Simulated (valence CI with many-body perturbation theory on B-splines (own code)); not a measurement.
## Level structure of Fl82+

Computed by relativistic CI+MBPT: four valence electrons over a frozen Dirac-Fock core [Ar] 3d10, a basis of 11 s, 11 p, 10 d, 8 f, 5 g, 2 h functions for each j, with the one-electron correlation potential Σ1, the two-electron term Σ2, the three-electron term Σ3, Breit, model QED; selected CI, second order for the rest, scaled by the run's own slope (own B-spline code, finite nucleus).

The last digits are not significant, and no measured levels were compared; by estimate large intervals hold to a few tenths of a per cent, small ones and those within an open d or f shell to about a per cent. Among the levels kept, up to 600 cm⁻¹ of a level comes from second order outside the variational space, and about a tenth of that is noise between levels of different J, which matters for small intervals. The list stops below the first excitations out of the core. The start configuration was taken from a lighter ion of the sequence.

Levels 1 to 45 of 159, with energies above the lowest level, (4s^2 4p1/2^2) J=0. "Leading %" is the weight of the configuration and term that name the level; weights of strongly mixed levels are sums over their largest components and can fall short, so below about 35 % the name and the second component can differ from the true leading terms, or belong to a minority configuration. In the jj column 3d3/2^4 stands for four electrons in 3d with j = 3/2.

```
No.  Configuration  Term  J  E (Ry)  Leading %                    Leading jj      g  Second component
  1         4s²4p²    ³P  0    0.00         67          4s^2 4p1/2^2 (100 %)           33 % 4s²4p² ¹S
  2         4s²4p²    ³P  1   77.60        100      4s^2 4p1/2 4p3/2 (100 %)  1.487                  
  3         4s²4p²    ¹D  2   78.11         66      4s^2 4p1/2 4p3/2 (100 %)  1.152    34 % 4s²4p² ³P
  4          4s4p³   ³P°  2   93.43         49       4s 4p1/2^2 4p3/2 (99 %)  1.493    24 % 4s4p³ ⁵S°
  5          4s4p³   ¹P°  1   95.25         30       4s 4p1/2^2 4p3/2 (95 %)  1.122    28 % 4s4p³ ³D°
  6        4s²4p4d   ³F°  2   99.85         75      4s^2 4p1/2 4d3/2 (100 %)  0.748  20 % 4s²4p4d ¹D°
  7        4s²4p4d   ³D°  1  102.51         48       4s^2 4p1/2 4d3/2 (95 %)  0.837  31 % 4s²4p4d ¹P°
  8        4s²4p4d   ³P°  2  114.90         48       4s^2 4p1/2 4d5/2 (99 %)  1.278  35 % 4s²4p4d ³D°
  9        4s²4p4d   ³F°  3  115.10         47      4s^2 4p1/2 4d5/2 (100 %)  1.097  31 % 4s²4p4d ¹F°
 10        4s4p²4d    ³D  1  115.85         48      4s 4p1/2^2 4d3/2 (100 %)  0.473   33 % 4s4p²4d ⁵F
 11        4s4p²4d    ³D  2  116.44         30       4s 4p1/2^2 4d3/2 (99 %)  1.097   15 % 4s4p²4d ³F
 12        4s4p²4d    ³D  3  130.56         39       4s 4p1/2^2 4d5/2 (99 %)  1.323   16 % 4s4p²4d ⁵D
 13        4s4p²4d    ³D  2  131.65         26       4s 4p1/2^2 4d5/2 (99 %)  1.040   23 % 4s4p²4d ³F
 14        4s²4p4f    ³G  3  138.11         73      4s^2 4p1/2 4f5/2 (100 %)  0.810   19 % 4s²4p4f ¹F
 15        4s²4p4f    ³F  2  139.07         45       4s^2 4p1/2 4f5/2 (99 %)  0.876   32 % 4s²4p4f ¹D
 16        4s²4p4f    ³D  3  143.12         53       4s^2 4p1/2 4f7/2 (99 %)  1.191   30 % 4s²4p4f ³F
 17        4s²4p4f    ³G  4  143.19         42      4s^2 4p1/2 4f7/2 (100 %)  1.070   32 % 4s²4p4f ¹G
 18        4s4p²4f   ³F°  2  154.17         47      4s 4p1/2^2 4f5/2 (100 %)  0.647  30 % 4s4p²4f ⁵G°
 19        4s4p²4f   ³F°  3  154.42         30       4s 4p1/2^2 4f5/2 (99 %)  1.044  15 % 4s4p²4f ³G°
 20         4s²4p²    ³P  2  156.22         66           4s^2 4p3/2^2 (99 %)  1.316    34 % 4s²4p² ¹D
 21         4s²4p²    ¹S  0  157.42         67           4s^2 4p3/2^2 (99 %)           32 % 4s²4p² ³P
 22        4s4p²4f   ³F°  4  158.91         40      4s 4p1/2^2 4f7/2 (100 %)  1.241  17 % 4s4p²4f ⁵D°
 23        4s4p²4f   ³F°  3  159.46         26       4s 4p1/2^2 4f7/2 (99 %)  1.013  22 % 4s4p²4f ³G°
 24          4s4p³   ³D°  2  170.25         50       4s 4p1/2 4p3/2^2 (99 %)  1.546    48 % 4s4p³ ⁵S°
 25          4s4p³   ³D°  3  171.55         98       4s 4p1/2 4p3/2^2 (98 %)  1.314                  
 26          4s4p³   ³P°  0  172.19         95       4s 4p1/2 4p3/2^2 (95 %)          4 % 4s²4p4d ³P°
 27          4s4p³   ³P°  1  173.37         34       4s 4p1/2 4p3/2^2 (96 %)  1.302    26 % 4s4p³ ³S°
 28          4s4p³   ¹D°  2  173.41         71       4s 4p1/2 4p3/2^2 (93 %)  1.084    14 % 4s4p³ ³D°
 29          4s4p³   ³P°  1  173.65         32       4s 4p1/2 4p3/2^2 (99 %)  1.323    28 % 4s4p³ ³S°
 30        4s²4p4d   ³D°  2  179.69         49       4s^2 4p3/2 4d3/2 (92 %)  1.048  20 % 4s²4p4d ¹D°
 31        4s²4p4d   ³F°  3  179.86         51       4s^2 4p3/2 4d3/2 (98 %)  1.062  38 % 4s²4p4d ¹F°
 32        4s²4p4d   ³P°  0  179.97         95       4s^2 4p3/2 4d3/2 (95 %)            4 % 4s4p³ ³P°
 33        4s²4p4d   ³P°  1  179.98         53       4s^2 4p3/2 4d3/2 (96 %)  1.076  37 % 4s²4p4d ³D°
 34            4p⁴    ³P  2  189.15         58        4p1/2^2 4p3/2^2 (87 %)  1.302       29 % 4p⁴ ¹D
 35            4p⁴    ¹S  0  190.29         55        4p1/2^2 4p3/2^2 (84 %)              28 % 4p⁴ ³P
 36        4s²4p4d   ³F°  4  191.98         99       4s^2 4p3/2 4d5/2 (99 %)  1.236                  
 37        4s4p²4d    ⁵D  1  192.17         48  4s 4p1/2 4p3/2 4d3/2 (100 %)  1.090   24 % 4s4p²4d ⁵F
 38        4s4p²4d    ⁵D  0  192.21         76   4s 4p1/2 4p3/2 4d3/2 (91 %)          13 % 4s4p²4d ³P
 39        4s4p²4d    ⁵F  2  192.25         42   4s 4p1/2 4p3/2 4d3/2 (94 %)  1.056   16 % 4s4p²4d ³F
 40        4s4p²4d    ⁵F  3  192.64         39   4s 4p1/2 4p3/2 4d3/2 (99 %)  1.104   35 % 4s4p²4d ³F
 41        4s²4p4d   ¹D°  2  192.79         44       4s^2 4p3/2 4d5/2 (99 %)  1.208  43 % 4s²4p4d ³P°
 42        4s4p²4d    ³G  4  193.82         34   4s 4p1/2 4p3/2 4d3/2 (99 %)  1.130   22 % 4s4p²4d ¹G
 43        4s²4p4d   ³D°  3  194.20         67       4s^2 4p3/2 4d5/2 (98 %)  1.214  30 % 4s²4p4d ¹F°
 44        4s²4p4d   ¹P°  1  194.71         61       4s^2 4p3/2 4d5/2 (99 %)  1.072  27 % 4s²4p4d ³P°
 45        4s4p²4d    ³F  2  194.75         61   4s 4p1/2 4p3/2 4d3/2 (96 %)  0.927   12 % 4s4p²4d ³P
```

The ionisation energy to 4s²4p ²P°1/2 of the next ion comes out as 8081.8 eV. All 159 levels together are meant to be complete up to 244.52 Ry.

The run behind this took 1.7 min on one thread of Intel Xeon 6975P-C (Granite Rapids). The host was shared with other jobs.
